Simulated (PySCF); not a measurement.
C₃H₇Te, charge +1, singlet, geometry from GFN2-xTB (a state made from the parent by changing its charge) (all electrons, no relativity); CASSCF(6,6)/STO-3G (PySCF).

The PySCF input:
```python
from pyscf import gto, scf, mcscf
import numpy

mol = gto.Mole()
mol.atom = '''
    C    -0.476180   -2.332330    0.022627
    C     0.421134   -1.175366   -0.237201
    C     1.885733   -1.432610   -0.242200
    Te   -0.304197    0.823267    0.083914
    H    -0.281291   -2.733674    1.020398
    H    -0.263559   -3.148321   -0.671831
    H    -1.532886   -2.075119   -0.042865
    H     0.104401   -0.638473   -1.238015
    H     2.201327   -1.787974    0.742037
    H     2.133507   -2.235210   -0.940600
    H     2.472634   -0.549303   -0.491980
'''
mol.basis = 'sto-3g'
mol.charge = 1
mol.spin = 0
mol.verbose = 4
mol.build()

mf = scf.RHF(mol)
mf.kernel()
mc = mcscf.CASSCF(mf, 6, 6)
mc.fix_spin_(ss=0.0)
mc.kernel()
occ = numpy.linalg.eigvalsh(mc.fcisolver.make_rdm1(mc.ci, mc.ncas, mc.nelecas))[::-1]
ss = mc.fcisolver.spin_square(mc.ci, mc.ncas, mc.nelecas)[0]
print('natural occupations', occ.round(4), ' <S^2>', round(ss, 4))
```

**Question.** Write the output that PySCF gives for this input, abridged.

**Answer.** 
```
PySCF version 2.14.0

[INPUT] verbose = 4
[INPUT] num. atoms = 11
[INPUT] num. electrons = 76
[INPUT] charge = 1
[INPUT] spin (= nelec alpha-beta = 2S) = 0
[INPUT] symmetry False subgroup None
[INPUT] Mole.unit = angstrom
[INPUT] Symbol           X                Y                Z      unit          X                Y                Z       unit  Magmom
[INPUT]  1 C     -0.476180000000  -2.332330000000   0.022627000000 AA   -0.899849785995  -4.407464932107   0.042758833021 Bohr   0.0
[INPUT]  2 C      0.421134000000  -1.175366000000  -0.237201000000 AA    0.795827921743  -2.221119836126  -0.448244926473 Bohr   0.0
[INPUT]  3 C      1.885733000000  -1.432610000000  -0.242200000000 AA    3.563518914054  -2.707240543313  -0.457691667370 Bohr   0.0
[INPUT]  4 Te    -0.304197000000   0.823267000000   0.083914000000 AA   -0.574849017914   1.555749157392   0.158574478017 Bohr   0.0
[INPUT]  5 H     -0.281291000000  -2.733674000000   1.020398000000 AA   -0.531562951305  -5.165895173844   1.928272758054 Bohr   0.0
[INPUT]  6 H     -0.263559000000  -3.148321000000  -0.671831000000 AA   -0.498054327664  -5.949464442217  -1.269576591993 Bohr   0.0
[INPUT]  7 H     -1.532886000000  -2.075119000000  -0.042865000000 AA   -2.896734720180  -3.921406585881  -0.081003110329 Bohr   0.0
[INPUT]  8 H      0.104401000000  -0.638473000000  -1.238015000000 AA    0.197289297131  -1.206539107929  -2.339509288103 Bohr   0.0
[INPUT]  9 H      2.201327000000  -1.787974000000   0.742037000000 AA    4.159905140610  -3.378781177843   1.402246704294 Bohr   0.0
[INPUT] 10 H      2.133507000000  -2.235210000000  -0.940600000000 AA    4.031743914842  -4.223934730889  -1.777476392766 Bohr   0.0
[INPUT] 11 H      2.472634000000  -0.549303000000  -0.491980000000 AA    4.672601066288  -1.038032229402  -0.929707458764 Bohr   0.0

nuclear repulsion = 316.779098554432
number of shells = 27
number of NR pGTOs = 147
number of NR cGTOs = 49
basis = sto-3g
ecp = {}

******** <class 'pyscf.scf.hf.RHF'> ********
method = RHF
initial guess = minao
damping factor = 0
level_shift factor = 0
DIIS = <class 'pyscf.scf.diis.CDIIS'>
diis_start_cycle = 1
diis_space = 8
diis_damp = 0
SCF conv_tol = 1e-09
SCF conv_tol_grad = None
SCF max_cycles = 50
direct_scf = True
direct_scf_tol = 1e-13
Set gradient conv threshold to 3.16228e-05
Initial guess from minao.
init E= -6643.59508080443
  HOMO = -0.488734932097141  LUMO = -0.361247547574844  gap/eV = 3.46911
cycle= 1 E= -6662.75078119591  delta_E= -19.2  |g|= 0.75  |ddm|= 3.88
  HOMO = -0.338973766012994  LUMO = -0.220331770787002  gap/eV = 3.22841
cycle= 2 E= -6662.99335559852  delta_E= -0.243  |g|= 0.602  |ddm|= 2.46
  HOMO = -0.449397289648917  LUMO = -0.205858702671509  gap/eV = 6.62702
cycle= 3 E= -6663.1281582001  delta_E= -0.135  |g|= 0.077  |ddm|= 0.936
  HOMO = -0.499789442639858  LUMO = -0.208145243598897  gap/eV = 7.93604
cycle= 4 E= -6663.13308430129  delta_E= -0.00493  |g|= 0.0257  |ddm|= 0.224
  HOMO = -0.500576351377581  LUMO = -0.207814786103935  gap/eV = 7.96645
cycle= 5 E= -6663.13415406405  delta_E= -0.00107  |g|= 0.012  |ddm|= 0.114
  HOMO = -0.500292253438364  LUMO = -0.207842219243851  gap/eV = 7.95797
cycle= 6 E= -6663.13446689293  delta_E= -0.000313  |g|= 0.00504  |ddm|= 0.0747
  HOMO = -0.501120220107236  LUMO = -0.207925666337975  gap/eV = 7.97823
cycle= 7 E= -6663.13451983055  delta_E= -5.29e-05  |g|= 0.00161  |ddm|= 0.0358
  HOMO = -0.50160003027874  LUMO = -0.208113384628527  gap/eV = 7.98618
cycle= 8 E= -6663.13452457145  delta_E= -4.74e-06  |g|= 0.000561  |ddm|= 0.0094
  HOMO = -0.501685013840836  LUMO = -0.20820585129105  gap/eV = 7.98597
cycle= 9 E= -6663.13452540206  delta_E= -8.31e-07  |g|= 0.000137  |ddm|= 0.0046
  HOMO = -0.501733100302207  LUMO = -0.208226274695027  gap/eV = 7.98673
cycle= 10 E= -6663.13452544566  delta_E= -4.36e-08  |g|= 1.27e-05  |ddm|= 0.00119
  HOMO = -0.501730105556631  LUMO = -0.208223289615524  gap/eV = 7.98673
cycle= 11 E= -6663.13452544594  delta_E= -2.75e-10  |g|= 2.21e-06  |ddm|= 6.62e-05
  HOMO = -0.501729672405536  LUMO = -0.208222780285592  gap/eV = 7.98673
Extra cycle  E= -6663.13452544596  delta_E= -2.27e-11  |g|= 1.02e-06  |ddm|= 7.2e-06
converged SCF energy = -6663.13452544596

******** <class 'pyscf.mcscf.mc1step.CASSCF'> ********
CAS (3e+3e, 6o), ncore = 35, nvir = 8
max_cycle_macro = 50
max_cycle_micro = 4
conv_tol = 1e-07
conv_tol_grad = None
orbital rotation max_stepsize = 0.02
orbital rotation threshold for CI restart = 0.01
augmented hessian ah_max_cycle = 30
augmented hessian ah_conv_tol = 1e-12
augmented hessian ah_linear dependence = 1e-14
augmented hessian ah_level shift = 1e-08
augmented hessian ah_start_tol = 2.5
augmented hessian ah_start_cycle = 3
augmented hessian ah_grad_trust_region = 3
kf_trust_region = 3
kf_interval = 4
ci_response_space = 4
ci_grad_trust_region = 3
with_dep4 0
natorb = False
canonicalization = True
sorting_mo_energy = False
ao2mo_level = 2
internal_rotation = False
******** <class 'pyscf.fci.addons.SpinPenaltyFCISolver'> ********
max. cycles = 50
conv_tol = 1e-08
davidson only = True
linear dependence = 1e-12
level shift = 0.001
max iter space = 12
nroots = 1
pspace_size = 400
spin = None
CASCI E = -6663.16235694924  S^2 = 0.0000000
Set conv_tol_grad to 0.000316228
macro iter   1 ( 21 JK    4 micro), CASSCF E = -6663.18276530946  dE = -2.04083602e-02  S^2 = 0.0000000
               |grad[o]|=0.0291  |grad[c]|=0.0294  |ddm|=0.0802  |maxRot[o]|=0.307
macro iter   2 ( 21 JK    4 micro), CASSCF E = -6663.19318021179  dE = -1.04149023e-02  S^2 = 0.0000000
               |grad[o]|=0.0252  |grad[c]|=0.0249  |ddm|=0.031  |maxRot[o]|=0.242
macro iter   3 ( 16 JK    4 micro), CASSCF E = -6663.19444966275  dE = -1.26945097e-03  S^2 = 0.0000000
               |grad[o]|=0.0129  |grad[c]|=0.0138  |ddm|=0.00972  |maxRot[o]|=0.0871
macro iter   4 ( 18 JK    4 micro), CASSCF E = -6663.19473116470  dE = -2.81501947e-04  S^2 = 0.0000000
               |grad[o]|=0.00588  |grad[c]|=0.00666  |ddm|=0.00617  |maxRot[o]|=0.0449
macro iter   5 ( 17 JK    4 micro), CASSCF E = -6663.19462146060  dE =  1.09704103e-04  S^2 = 0.0000000
               |grad[o]|=0.00421  |grad[c]|=0.00611  |ddm|=0.00538  |maxRot[o]|=0.0401
macro iter   6 ( 21 JK    4 micro), CASSCF E = -6663.19519083967  dE = -5.69379072e-04  S^2 = 0.0000000
               |grad[o]|=0.00493  |grad[c]|=0.00205  |ddm|=0.00753  |maxRot[o]|=0.048
macro iter   7 ( 12 JK    4 micro), CASSCF E = -6663.19525392770  dE = -6.30880295e-05  S^2 = 0.0000000
               |grad[o]|=0.00162  |grad[c]|=0.00075  |ddm|=0.0016  |maxRot[o]|=0.0296
macro iter   8 (  6 JK    2 micro), CASSCF E = -6663.19525772906  dE = -3.80136044e-06  S^2 = 0.0000000
               |grad[o]|=0.000469  |grad[c]|=0.000114  |ddm|=0.000679  |maxRot[o]|=0.00539
macro iter   9 (  3 JK    1 micro), CASSCF E = -6663.19525773885  dE = -9.78798198e-09  S^2 = 0.0000000
               |grad[o]|=4.15e-05  |grad[c]|=3.83e-05  |ddm|=6.7e-05  |maxRot[o]|=0.00032
1-step CASSCF converged in   9 macro (135 JK  31 micro) steps
CASSCF canonicalization
Density matrix diagonal elements [1.96342981 1.92158103 1.90550491 0.13472296 0.05304706 0.02171423]
CASSCF energy = -6663.19525773885
CASCI E = -6663.19525773885  E(CI) = -8.89467324932320  S^2 = 0.0000000
natural occupations [1.9668 1.9217 1.9055 0.1355 0.0487 0.0216]  <S^2> 0.0
```
